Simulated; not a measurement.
Reaction (redistribution): `CS[BH][GeH3]` + `SC1=N[SiH2]1` → `CSBS` + `[GeH3][C]1=N[SiH2]1`

Program: an electronic-structure code. Geometries: PBE0-D4/def2-TZVP. ΔE: electronic, gas phase. CCSD(T)/CBS is the MP2 limit (def2-TZVPP, def2-QZVPP) plus CCSD(T) − MP2 in def2-TZVPP, frozen cores. DFT in def2-TZVPP. For Ge outer-core shells are correlated without core-valence functions, which leaves a few kJ/mol of doubt a bond. Scalar relativity is left out up to krypton. Each species was taken in one conformer, which may not be the lowest.

| level | ΔE (kJ/mol) | difference from CCSD(T)/CBS |
| --- | --- | --- |
| PBE-D4 | -66.4 | 11.4 |
| r2SCAN-D4 | -72.1 | 5.7 |
| ωB97X-V | -76.2 | 1.6 |
| PBE | -66.4 | 11.4 |
| r2SCAN | -72.1 | 5.7 |
| PBE0 | -71.1 | 6.7 |
| HF/def2-TZVPP | -86.9 | -9.1 |
| MP2/def2-TZVPP | -81.0 | -3.2 |
| CCSD/def2-TZVPP | -81.4 | -3.6 |
| CCSD(T)/def2-TZVPP | -80.1 | -2.3 |
| HF/def2-QZVPP | -87.1 | -9.3 |
| MP2/def2-QZVPP | -79.7 | -1.9 |
| SCS-MP2/def2-QZVPP | -81.1 | -3.3 |
| HF/CBS(def2) | -87.1 | -9.3 |
| MP2/CBS(def2) | -78.6 | -0.8 |
| CCSD/CBS(def2) | -79.1 | -1.3 |
| CCSD(T)/CBS | -77.8 | 0 |

Largest T1 diagnostic among the species: 0.016.

In def2-TZVPP, CCSD(T) changes the Hartree–Fock value by +6.8 kJ/mol (the triples alone add +1.3 kJ/mol) and MP2 changes it by +5.9 kJ/mol. From PBE to PBE0 (25 % exact exchange), in def2-TZVPP and without D4, ΔE moves by −4.8 kJ/mol.

CCSD(T)/CBS has its own doubt, a few kJ/mol and more with outer-core shells, so smaller differences from it don't rank the levels.

Wall times of runs on species here (7 to 11 atoms): PBE-D4/def2-TZVPP single point (4 runs), 2.6 to 7.5 s each; r2SCAN-D4/def2-TZVPP single point (4 runs), 4.7 to 8 s each; PBE0-D4/def2-TZVP relaxation (4 runs), 25 s to 2.7 min each; PBE0-D4/def2-TZVP vibrational analysis (3 runs), 94 s to 3.9 min each. They ran on 2 to 4 threads of Arm Neoverse V1 or Intel Xeon Platinum 8259CL (where recorded). Some hosts were shared with other jobs. The program was a development build.
